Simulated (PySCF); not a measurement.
C4H5Si, charge +1, singlet, at a GFN2-xTB geometry (a state made from the parent by changing its charge); DF-WB97X/pcseg-1 run with PySCF.

PySCF was given this input:
```python
from pyscf import gto, scf, dft

mol = gto.M(
    atom='''
C     0.217180   -0.914491   -0.596013
C    -0.922290   -1.406776   -0.292097
C    -1.350980    0.046503   -0.275403
C    -0.598715    1.034630    0.258806
Si    1.216577    0.456760    0.371120
H    -1.567518   -2.257842   -0.314777
H    -2.306193    0.204802   -0.764052
H    -0.963521    2.052582    0.235808
H     2.065679    1.224536   -0.521247
H     1.668306   -0.177917    1.596833
''',
    basis='pcseg-1',
    charge=1,
    spin=0,
    verbose=4,
)

mf = dft.RKS(mol)
mf.xc = 'wb97x'
mf.grids.radi_method = dft.radi.delley
mf = mf.density_fit(auxbasis='def2-universal-jkfit')
mf.kernel()
mf.analyze()
```

The log (banner, timings and long lists left out):

```
PySCF version 2.14.0

[INPUT] verbose = 4
[INPUT] num. atoms = 10
[INPUT] num. electrons = 42
[INPUT] charge = 1
[INPUT] spin (= nelec alpha-beta = 2S) = 0
[INPUT] symmetry False subgroup None
[INPUT] Mole.unit = angstrom
[INPUT] Symbol           X                Y                Z      unit          X                Y                Z       unit  Magmom
[INPUT]  1 C      0.217180000000  -0.914491000000  -0.596013000000 AA    0.410410719733  -1.728137533380  -1.126301336680 Bohr   0.0
[INPUT]  2 C     -0.922290000000  -1.406776000000  -0.292097000000 AA   -1.742875507425  -2.658421358611  -0.551983331807 Bohr   0.0
[INPUT]  3 C     -1.350980000000   0.046503000000  -0.275403000000 AA   -2.552982199765   0.087877933971  -0.520436243884 Bohr   0.0
[INPUT]  4 C     -0.598715000000   1.034630000000   0.258806000000 AA   -1.131407376669   1.955167340259   0.489072459394 Bohr   0.0
[INPUT]  5 Si     1.216577000000   0.456760000000   0.371120000000 AA    2.298997339445   0.863151304656   0.701315159349 Bohr   0.0
[INPUT]  6 H     -1.567518000000  -2.257842000000  -0.314777000000 AA   -2.962179715326  -4.266703012540  -0.594842320312 Bohr   0.0
[INPUT]  7 H     -2.306193000000   0.204802000000  -0.764052000000 AA   -4.358073160389   0.387019689763  -1.443849024926 Bohr   0.0
[INPUT]  8 H     -0.963521000000   2.052582000000   0.235808000000 AA   -1.820790805267   3.878817828212   0.445612537981 Bohr   0.0
[INPUT]  9 H      2.065679000000   1.224536000000  -0.521247000000 AA    3.903567571265   2.314037669670  -0.985014073251 Bohr   0.0
[INPUT] 10 H      1.668306000000  -0.177917000000   1.596833000000 AA    3.152641431969  -0.336214402904   3.017577036668 Bohr   0.0

nuclear repulsion = 191.904645682897
number of shells = 25
number of NR pGTOs = 179
number of NR cGTOs = 99
basis = pcseg-1
ecp = {}

******** <class 'pyscf.df.df_jk.DFRKS'> ********
method = DFRKS
initial guess = minao
damping factor = 0
level_shift factor = 0
DIIS = <class 'pyscf.scf.diis.CDIIS'>
diis_start_cycle = 1
diis_space = 8
diis_damp = 0
SCF conv_tol = 1e-09
SCF conv_tol_grad = None
SCF max_cycles = 50
direct_scf = False
XC library pyscf.dft.libxc version 7.1.2
    S. Lehtola, C. Steigemann, M. J. T. Oliveira, and M. A. L. Marques,  SoftwareX 7, 1–5 (2018)
XC functionals = wb97x
    J.-D. Chai and M. Head-Gordon,  J. Chem. Phys. 128, 084106 (2008)
radial grids: B. Delley radial grids. Ref. JCP 104, 9848 (1996); DOI:10.1063/1.471749. log2 algorithm
becke partition: Becke, JCP 88, 2547 (1988); DOI:10.1063/1.454033
pruning grids: <function nwchem_prune>
grids dens level: 3
symmetrized grids: False
atomic radii adjust function: <function treutler_atomic_radii_adjust>
small_rho_cutoff = 0
Set gradient conv threshold to 3.16228e-05
Initial guess from minao.
tot grids = 131800
******** <class 'pyscf.df.df.DF'> ********
auxbasis = def2-universal-jkfit
Create RSH-DF object <pyscf.df.df.DF object> for omega=0.3
******** <class 'pyscf.df.df.DF'> ********
auxbasis = auxmol.basis = def2-universal-jkfit
init E= -445.546687988166
  HOMO = -0.263324439103269  LUMO = -0.0916780815393343  gap/eV = 4.67074
cycle= 1 E= -444.33148011139  delta_E= 1.22  |g|= 0.375  |ddm|= 3.24
  HOMO = -0.615503457116332  LUMO = -0.274371173625114  gap/eV = 9.28268
cycle= 2 E= -444.369948026896  delta_E= -0.0385  |g|= 0.257  |ddm|= 0.789
  HOMO = -0.575784187334174  LUMO = -0.218686909742769  gap/eV = 9.71711
cycle= 3 E= -444.386190900354  delta_E= -0.0162  |g|= 0.0602  |ddm|= 0.294
  HOMO = -0.568409662910596  LUMO = -0.210647464690851  gap/eV = 9.73521
cycle= 4 E= -444.387328004547  delta_E= -0.00114  |g|= 0.0245  |ddm|= 0.101
  HOMO = -0.571133252094051  LUMO = -0.211909088894887  gap/eV = 9.77499
cycle= 5 E= -444.387520245101  delta_E= -0.000192  |g|= 0.00524  |ddm|= 0.0342
  HOMO = -0.570175027110391  LUMO = -0.211252876559922  gap/eV = 9.76677
cycle= 6 E= -444.387538519612  delta_E= -1.83e-05  |g|= 0.00239  |ddm|= 0.013
  HOMO = -0.570383106507514  LUMO = -0.211227252995299  gap/eV = 9.77313
cycle= 7 E= -444.387542718616  delta_E= -4.2e-06  |g|= 0.00115  |ddm|= 0.0051
  HOMO = -0.570413250040468  LUMO = -0.211266760506458  gap/eV = 9.77287
cycle= 8 E= -444.38754373044  delta_E= -1.01e-06  |g|= 0.000526  |ddm|= 0.00277
  HOMO = -0.570382357974866  LUMO = -0.211203474172138  gap/eV = 9.77376
cycle= 9 E= -444.387543918186  delta_E= -1.88e-07  |g|= 0.000187  |ddm|= 0.00126
  HOMO = -0.570393119333943  LUMO = -0.211207163060677  gap/eV = 9.77395
cycle= 10 E= -444.387543940798  delta_E= -2.26e-08  |g|= 7.34e-05  |ddm|= 0.000372
  HOMO = -0.570398653708154  LUMO = -0.211210791659116  gap/eV = 9.77400
cycle= 11 E= -444.387543946673  delta_E= -5.88e-09  |g|= 2.58e-05  |ddm|= 0.000229
  HOMO = -0.570397864680356  LUMO = -0.211210160800811  gap/eV = 9.77400
cycle= 12 E= -444.387543947806  delta_E= -1.13e-09  |g|= 9.94e-06  |ddm|= 0.000108
  HOMO = -0.570397881566783  LUMO = -0.211209869020588  gap/eV = 9.77400
cycle= 13 E= -444.387543947955  delta_E= -1.49e-10  |g|= 5.57e-06  |ddm|= 4.75e-05
  HOMO = -0.570398184241153  LUMO = -0.211210474438722  gap/eV = 9.77400
Extra cycle  E= -444.387543947962  delta_E= -7.05e-12  |g|= 4.78e-06  |ddm|= 1.14e-05
converged SCF energy = -444.387543947962
**** SCF Summaries ****
Total Energy =                        -444.387543947962172
Nuclear Repulsion Energy =             191.904645682897240
One-electron Energy =                 -979.555710730944156
Two-electron Energy =                  343.263521100084802
Two-electron Coulomb Energy =          387.319056877384867
DFT Exchange-Correlation Energy =      -44.055535777300072
HOMO-LUMO gap [eV] =                     9.773995425073688
**** MO energy ****
MO #1   energy= -66.3463607209088  occ= 2
MO #2   energy= -10.5515301580349  occ= 2
MO #3   energy= -10.528658559273   occ= 2
MO #4   energy= -10.524415167052   occ= 2
MO #5   energy= -10.490237084728   occ= 2
MO #6   energy= -5.61881182137591  occ= 2
MO #7   energy= -3.98175573169998  occ= 2
MO #8   energy= -3.9770864908817   occ= 2
MO #9   energy= -3.97492777997046  occ= 2
MO #10  energy= -1.25432156989575  occ= 2
MO #11  energy= -1.07588873233299  occ= 2
MO #12  energy= -0.967738676448796 occ= 2
MO #13  energy= -0.878092065938736 occ= 2
MO #14  energy= -0.849194764307919 occ= 2
MO #15  energy= -0.792625923722427 occ= 2
MO #16  energy= -0.755725537150516 occ= 2
MO #17  energy= -0.719235740536231 occ= 2
MO #18  energy= -0.691932232475718 occ= 2
MO #19  energy= -0.65491675180786  occ= 2
MO #20  energy= -0.629108102750843 occ= 2
MO #21  energy= -0.570398184241153 occ= 2
MO #22  energy= -0.211210474438722 occ= 0
MO #23  energy= -0.165800893541939 occ= 0
MO #24  energy= -0.127448534676197 occ= 0
MO #25  energy= -0.101173421211797 occ= 0
MO #26  energy= -0.0635670272648325 occ= 0
MO #27  energy= -0.024404636401552 occ= 0
MO #28  energy= 0.00327126866202532 occ= 0
MO #29  energy= 0.0168548946196188 occ= 0
 ** Mulliken pop on meta-lowdin orthogonal AOs  **
 ** Mulliken pop  **
 ** Mulliken atomic charges  **
charge of    0C =      0.01182
charge of    1C =     -0.00845
charge of    2C =      0.00598
charge of    3C =     -0.22404
charge of    4Si =      0.70085
charge of    5H =      0.20947
charge of    6H =      0.16743
charge of    7H =      0.16090
charge of    8H =     -0.01182
charge of    9H =     -0.01213

WARN: System has nonzero charge 1; the dipole moment is origin-dependent.
Location of origin: [0. 0. 0.]

Dipole moment(X, Y, Z, Debye): -0.53838, -0.45074,  0.17943
```
